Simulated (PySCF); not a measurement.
# A survey of $^{33}$S NMR shifts

PySCF calculation with GFN2-xTB structure and GIAO PBE0/pcSseg-1 shieldings; no relativistic terms, a single conformation, one averaged value for each set of equivalent atoms, isolated molecule.

Shieldings were converted by a linear fit to measured shifts: $^{33}$S (scatter 33.3 ppm rms vs sulfate, solution or neat liquid). Occasional misses reach two or three times the rms, and more in compound classes unlike the fitted ones.

(1) Give the $^{33}$S shifts of `Cc1sc(S(=O)(=O)Cl)cc1Cl`.

(2) Match the shifts 29, -148, -524, -630 ppm to `Cc1ccc2ccsc2c1`, `C#Cc1pc(CC)cs1`, `S=P12C=CC(C=C1)C=C2`, `CS[SiH2]C[C@@H](C)[SiH2]Cl`.

Answers

(1) 
```json
{"compound": "[CH3:1][c:2]1[s:3][c:4]([S:5](=[O:6])(=[O:7])[Cl:8])[cH:9][c:10]1[Cl:11]", "environment": "S5: sulfonyl sulfur", "δ (ppm)": "-27"}
{"compound": "[CH3:1][c:2]1[s:3][c:4]([S:5](=[O:6])(=[O:7])[Cl:8])[cH:9][c:10]1[Cl:11]", "environment": "S3: aromatic ring sulfur", "δ (ppm)": "-85"}
```

(2) 29: C#Cc1pc(CC)cs1 (aromatic ring sulfur); -148: Cc1ccc2ccsc2c1 (aromatic ring sulfur); -524: CS[SiH2]C[C@@H](C)[SiH2]Cl (sulfur bonded to C, Si); -630: S=P12C=CC(C=C1)C=C2 (sulfur bonded to P).

Run times: 5 timed runs behind this (PBE0/pcSseg-1 NMR shielding; inputs of 15 to 21 atoms) took 34 to 92 s of wall time each (median 47 s), on one thread of various Arm Neoverse and Intel Xeon processors (where recorded). Some hosts were shared with other jobs, which can slow a run.
